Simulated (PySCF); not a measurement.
Species: fac-Mo(dien)(CO)3, C₇H₁₃MoN₃O₃ (singlet state).
Structure used (PBE0-D3(BJ)/def2-SVP), in Å, numbered top down from 1:
```xyz
27
C7H13MoN3O3 angstrom
Mo    -1.1105   -0.4672   -0.4602
N     -0.6922    1.8334   -0.5721
C      0.5688    1.9487   -1.3040
C      1.6608    1.1861   -0.5697
N      1.2276   -0.1530   -0.1397
C      1.6397   -0.5229    1.2229
C      0.5556   -1.2727    1.9789
N     -0.7152   -0.5613    1.8445
H     -0.6709    2.3823    0.2881
H     -1.4686    2.1881   -1.1272
H      0.4092    1.5196   -2.3032
H      0.8989    2.9962   -1.4397
H      1.9372    1.7538    0.3340
H      2.5690    1.1470   -1.1950
H      1.5354   -0.8573   -0.8067
H      2.5744   -1.1096    1.2318
H      1.8603    0.4101    1.7675
H      0.8770   -1.3953    3.0306
H      0.4181   -2.2775    1.5548
H     -0.7123    0.3025    2.3881
H     -1.4880   -1.1252    2.1929
C     -1.1803   -0.5215   -2.3865
O     -1.1973   -0.5600   -3.5543
C     -3.0400   -0.4727   -0.4750
O     -4.2062   -0.4621   -0.4696
C     -1.1903   -2.3935   -0.4934
O     -1.2126   -3.5616   -0.5173
```

The calculation used PySCF, TDDFT CAM-B3LYP/def2-SVPD, vertical, gas phase, core orbitals frozen in the response, def2 core potentials past Kr. Spin–orbit coupling is left out.

Ground-to-excited transition dipoles (e·a0, same axes as the geometry; the sign carries no meaning), for the states with f of 0.002 or more among the lowest 8:

```
state  E (eV)      μx      μy      μz
   S1   3.168  -0.001   0.120  -0.119
   S3   3.372  -0.136   0.211   0.208
   S4   3.501   0.004   0.131  -0.128
   S5   3.738   0.411   0.012   0.020
   S6   3.784   0.006   0.179  -0.158
   S7   3.802   0.289  -0.248  -0.249
   S8   3.937  -0.005  -0.412   0.421
```

(1) What oscillator strength does each state have?

(2) What angle do the transition dipoles of S5 and S8 make?

(3) How is the summed strength of these states shared among x, y and z?

(4) What peak molar absorption coefficient would the strongest computed level give as a lone Gaussian band 0.3 eV wide at half height?

## Answers

(1) f = (2/3) ΔE |μ|² with ΔE in hartree (27.2114 eV).

```csv
state,|μ|² (au),|μ| (D),f
S1,0.029,0.43,0.002
S3,0.106,0.83,0.009
S4,0.034,0.47,0.003
S5,0.169,1.05,0.016
S6,0.057,0.61,0.005
S7,0.207,1.16,0.019
S8,0.347,1.50,0.033
```

(2) |cos θ| = |μa·μb| / (|μa| |μb|) = 0.01, so θ ≈ 90° (taken between 0 and 90°, since the signs are arbitrary).

(3) (2/3) Σ ΔE μα² gives 0.025 for x, 0.031 for y and 0.031 for z, 0.087 in all.

(4) ε(max) = 2.175×10⁸ f / FWHM, with the width in cm⁻¹. S8: 2.175×10⁸ × 0.0334 / 2420 ≈ 3000 L mol⁻¹ cm⁻¹.

Time: 3.4 min wall, 7.4 min CPU (grids of density and orbitals included); peak memory 4.1 GiB. Hardware: 2 threads of an Intel Xeon 6975P-C, no GPU, shared host with 192 logical CPUs at a one-minute load of 146.
